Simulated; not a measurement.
Reactions of ClH8NOSi3 (`N[Si]([SiH3])(Cl)O[SiH3]`).

Computed with an electronic-structure code on PBE0-D4/def2-TZVP structures; ΔE is electronic, products minus reactants. CCSD(T)/CBS adds triple-zeta CCSD(T) − MP2 to the extrapolated MP2 energy (def2 sets, frozen cores). Functionals use def2-TZVPP. Elements past krypton have def2 core potentials. For Ge, In, Se, Sn outer-core shells are correlated without core-valence functions, which leaves a few kJ/mol of doubt a bond. Scalar relativity is left out up to krypton. One conformer a species, not always the lowest. Close contacts that the SMILES don't draw, and that count in the energies: In···O 2.48 Å in `OC[CH2][InH2]`; In···Cl 2.94 Å in `ClC[CH2][InH2]`.

```csv
reaction,CCSD(T)/CBS(def2) (kcal/mol)
`N[Si]([SiH3])(Cl)O[SiH3]` + `[AlH]1[SiH2][S]1` → `[SiH3][SiH]1[AlH][S]1` + `N[SiH](Cl)O[SiH3]`,-4.8
`N[Si]([SiH3])(Cl)O[SiH3]` + `[OH][GeH2][OH]` → `[OH][GeH2][O][SiH3]` + `N[SiH](Cl)O[SiH3]`,-26.7
`N[Si]([SiH3])(Cl)O[SiH3]` + `C[NH][GeH2][CH3]` → `C[NH][GeH2][SiH3]` + `CO[Si](N)([SiH3])Cl`,42.0
`N[Si]([SiH3])(Cl)O[SiH3]` + `OC[CH2][InH2]` → `N[Si](O)([SiH3])O[SiH3]` + `ClC[CH2][InH2]`,?
`N[Si]([SiH3])(Cl)O[SiH3]` + `C=C[Si](O)(O)O[SiH3]` → `C=C[Si](N)(Cl)O[SiH3]` + `O[Si](O)([SiH3])O[SiH3]`,?
`N[Si]([SiH3])(Cl)O[SiH3]` + `O[SiH2][GeH3]` → `N[SiH]([SiH3])O[SiH3]` + `O[SiH](Cl)[GeH3]`,?
`N[Si]([SiH3])(Cl)O[SiH3]` + `[AlH2][SeH]` → `[AlH2][Se][SiH3]` + `N[SiH](Cl)O[SiH3]`,-17.3
`N[Si]([SiH3])(Cl)O[SiH3]` + `C=[CH][Al]([F])[F]` → `[F][Al]([F])[SiH3]` + `C=C[Si](N)(Cl)O[SiH3]`,-4.1
`N[Si]([SiH3])(Cl)O[SiH3]` + `[NH2][SnH3]` → `[SiH3][NH][SnH3]` + `N[SiH](Cl)O[SiH3]`,-15.8
`N[Si]([SiH3])(Cl)O[SiH3]` + `BO[SiH3]` → `N[SiH]([SiH3])Cl` + `[SiH3]OBO[SiH3]`,-4.7
```

Question: Fill in the missing values. (Best estimate.)

Answer: Computed: `N[Si]([SiH3])(Cl)O[SiH3]` + `OC[CH2][InH2]` → `N[Si](O)([SiH3])O[SiH3]` + `ClC[CH2][InH2]`: -5.2 kcal/mol; `N[Si]([SiH3])(Cl)O[SiH3]` + `C=C[Si](O)(O)O[SiH3]` → `C=C[Si](N)(Cl)O[SiH3]` + `O[Si](O)([SiH3])O[SiH3]`: -0.1 kcal/mol; `N[Si]([SiH3])(Cl)O[SiH3]` + `O[SiH2][GeH3]` → `N[SiH]([SiH3])O[SiH3]` + `O[SiH](Cl)[GeH3]`: +1.2 kcal/mol.

Largest T1 diagnostic: 0.015, for `[SiH3][SiH]1[AlH][S]1`.

Wall times of runs on species here (5 to 15 atoms): PBE0-D4/def2-TZVPP single point (27 runs), 0.8 to 7 s each on 2 to 4 threads, plus one NVIDIA H100 GPU for 8 of the runs; PBE0-D4/def2-TZVP relaxation (27 runs), 8 s to 3 min each on 2 to 4 threads, plus one NVIDIA H100 GPU for 8 of the runs; CCSD(T)/def2-TZVPP single point (27 runs), 4.2 s to 4.8 min each on 2 to 4 threads, plus one NVIDIA H100 GPU for 8 of the runs; PBE0-D4/def2-TZVP vibrational analysis (17 runs), 25 s to 3.4 min each on 2 to 4 threads, plus one NVIDIA H100 GPU for one of the runs. They ran on various AMD EPYC and Arm Neoverse processors (where recorded). Some hosts and some GPUs were shared with other jobs. The program was a development build.
